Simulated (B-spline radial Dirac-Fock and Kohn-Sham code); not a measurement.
# Atomic SCF run for Cf

ΔSCF core binding energies without Breit or QED terms, calculated with a radial atomic solver. Keys: rel is the Hamiltonian (dirac, or spin-free x2c and nr, where L3 and M5 stand for the whole 2p and 3d shells), method is hf or an exchange,correlation pair (spin-unpolarised, also for the hole states), nuc the nuclear model, radius_factor scales its radius, rmax is the box in bohr, h the logarithmic mesh step, order the B-spline order, points the quadrature points per cell, c_factor scales the speed of light, and damp, ndamp, maxit and tol steer the iteration. The run stops when the commutator error falls below 10·tol·max(1, Z/10), or the numerical noise floor, and the energy has settled to about 1e-8 Ha; the virial ratio is −V/T.

Input (task.json):

```json
{"items": [{"Z": 98, "q": 0, "cfg": [[1, 0, 2], [2, 0, 2], [2, 1, 6], [3, 0, 2], [3, 1, 6], [3, 2, 10], [4, 0, 2], [4, 1, 6], [4, 2, 10], [4, 3, 14], [5, 0, 2], [5, 1, 6], [5, 2, 10], [5, 3, 10], [6, 0, 2], [6, 1, 6], [7, 0, 2]], "A": 251, "rrms": 5.8435, "do": "settings", "holes": ["K", "L3", "M5"],
  "settings": [{"rel": "dirac", "method": "hf", "nuc": "fermi", "radius_factor": 1.0, "rmax": 45.0, "h": 0.3, "order": 8, "points": 10, "c_factor": 0.8, "maxit": 60, "damp": 0.5, "ndamp": 3, "tol": 1e-08}]}]}
```

Command: `python xray2_run.py task.json out`

Ground-state iterations:

```
iter   energy (Ha)        error
   1   -36362.13095442  1.12e+01
   2   -36338.92060802  9.10e-01
   3   -36374.01653341  4.89e-01
   4   -36379.04957116  1.24e-01
   5   -36347.57836456  6.67e-01
   6   -36378.27530482  1.96e-01
   7   -36378.87088744  1.30e-01
   8   -36379.12326832  8.58e-02
   9   -36379.34951859  1.74e-02
  10   -36379.36413168  4.22e-03
  11   -36379.36518356  4.98e-04
  12   -36379.36520122  8.56e-05
  13   -36379.36520198  3.14e-05
  14   -36379.36520200  9.55e-06
  15   -36379.36520201  2.66e-07
```

The ground state converged in 15 iterations, with total energy -36379.36520 Ha, virial ratio 1.59739 and highest orbital energy -4.18 eV. ΔSCF binding energies: K (1s) 157287.2 eV, L3 (2p3/2) 20010.6 eV, M5 (3d5/2) 4155.5 eV.
